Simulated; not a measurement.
Reaction (redistribution): `[CH3][SnH2][SiH3]` + `Cl[SiH]1BCN1` → `[CH3][SnH2][SiH2]Cl` + `B1CN[SiH2]1`

Isolated molecules relaxed with PBE0-D4/def2-TZVP; ΔE leaves out vibrations. CBS: MP2 limit from def2 TZ/QZ plus the TZ coupled-cluster correction, frozen cores. Functionals use def2-TZVPP. Elements past krypton have def2 core potentials. For Sn outer-core shells are correlated without core-valence functions, which leaves a few kJ/mol of doubt a bond. One conformer a species, not always the lowest.

`[CH3][SnH2][SiH3]`:

Z-matrix (Å, degrees):
```
C
Sn 1 2.145
H 1 1.090 2 109.9
H 1 1.090 2 109.8 3 -120.0
H 1 1.090 2 109.9 3 120.0
Si 2 2.564 1 110.9 3 -60.2
H 2 1.713 1 109.0 3 178.4
H 2 1.713 1 109.0 3 61.2
H 6 1.487 2 111.1 1 179.8
H 6 1.488 2 110.2 1 59.5
H 6 1.488 2 110.2 1 -59.9
```

`Cl[SiH]1BCN1`:

Cartesian coordinates in Å:
```
Cl -2.811 0.567 -0.449
Si -1.018 0.528 0.603
B 0.006 -1.203 0.465
C 0.989 -0.386 -0.464
N 0.381 0.946 -0.292
H -1.305 1.356 1.801
H 0.047 -2.347 0.787
H 2.037 -0.439 -0.132
H 0.972 -0.762 -1.500
H 0.703 1.740 -0.818
```

`[CH3][SnH2][SiH2]Cl`:

Z-matrix (Å, degrees):
```
C
Sn 1 2.141
H 1 1.090 2 109.9
H 1 1.090 2 109.9 3 120.2
H 1 1.090 2 109.4 3 -120.0
Si 2 2.567 1 109.1 3 174.7
H 2 1.710 1 109.9 3 54.8
H 2 1.713 1 110.2 3 -64.3
Cl 6 2.071 2 108.1 1 -47.2
H 6 1.486 2 112.3 1 70.6
H 6 1.485 2 113.4 1 -166.0
```

`B1CN[SiH2]1`:

Z-matrix (Å, degrees):
```
C
N 1 1.467
B 1 1.579 2 98.4
H 1 1.103 2 114.4 3 118.9
H 1 1.103 2 114.4 3 -118.8
Si 2 1.727 1 100.6 3 0.1
H 2 1.005 1 121.8 3 179.9
H 3 1.191 1 128.7 2 180.0
H 6 1.496 2 116.3 1 117.4
H 6 1.496 2 116.3 1 -117.6
```

```json
{"level": "PBE0-D4", "ΔE (kJ/mol)": "26.2"}
{"level": "PBE", "ΔE (kJ/mol)": "27.1"}
{"level": "SCS-MP2/def2-TZVPP", "ΔE (kJ/mol)": "26.0"}
{"level": "MP2/CBS(def2)", "ΔE (kJ/mol)": "25.1"}
```

Question: What does CCSD(T)/CBS give? (An estimate is asked.)

Answer: the program gave: +25.4 kJ/mol. The listed levels differ from it by 0.8, 1.7, 0.6, -0.3 kJ/mol.

Largest T1 diagnostic among the species: 0.012.

In def2-TZVPP, CCSD(T) changes the Hartree–Fock value by +3.6 kJ/mol (the triples alone add +1.0 kJ/mol) and MP2 changes it by +3.3 kJ/mol.

CCSD(T)/CBS has its own doubt, a few kJ/mol and more with outer-core shells, so smaller differences from it don't rank the levels.

Wall times of runs on species here (10 to 11 atoms): PBE0-D4/def2-TZVPP single point (4 runs), 2.7 to 3.8 s each; PBE0-D4/def2-TZVP relaxation (4 runs), 16 to 46 s each; CCSD(T)/def2-TZVPP single point (4 runs), 78 s to 3.6 min each; PBE0-D4/def2-TZVP vibrational analysis (2 runs), 2 to 2.4 min each. They ran on 2 to 4 threads of Arm Neoverse V1 or Arm Neoverse V2 (where recorded). Some hosts were shared with other jobs. The program was a development build.
